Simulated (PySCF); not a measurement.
Species: CH7B3.
Numbering: `[BH2:1][CH:2]([BH2:3])[BH2:4]` (hydrogens: H5, H6 on B1; H7 on C2; H8, H9 on B3; H10, H11 on B4)

The calculation used PBE0-D3(BJ)/def2-SVP geometry optimisation, gas phase in PySCF.

What internal coordinates does the optimisation give?

| bond | length (Å) |
| --- | --- |
| B1–C2, C2–B3, C2–B4 | 1.548 |
| B1–H5 and 5 like bonds | 1.207 |
| C2–H7 | 1.092 |

Bonds in one row agree within 0.01 Å and their mean is given. A selection of angles:
| angle | degrees |
| --- | --- |
| C2–B1–H5 | 123.1 |
| C2–B1–H6 | 117.7 |
| H5–B1–H6 | 119.3 |
| B1–C2–B3 | 99.1 |
| B1–C2–H7 | 118.6 |

All 3 B–C bonds measure 1.548 Å. B1 (three-coordinate boron) is planar (angles 123.1°, 119.3° and 117.7°, sum 360.0°, 0.00 Å off the plane of its three neighbours). Of the pairs four or more bonds apart, H8···H10 is among the closest relative to their van der Waals radii: 2.52 Å, 105 % of the sum of Bondi's values.

Point group: C3v (tolerance 0.08 Å). PBE0-D3(BJ)/def2-SVP frequencies: not computed here. One conformer, not necessarily the lowest (H–B1–C2–B3 50° and -130°, B1–C2–B3–H -50° and 130°, B1–C2–B4–H 50° and -130°).

The PBE0-D3(BJ)/def2-SVP geometry optimisation behind this (11 atoms in its input) took 21 s (wall time) on one thread (processor not recorded).
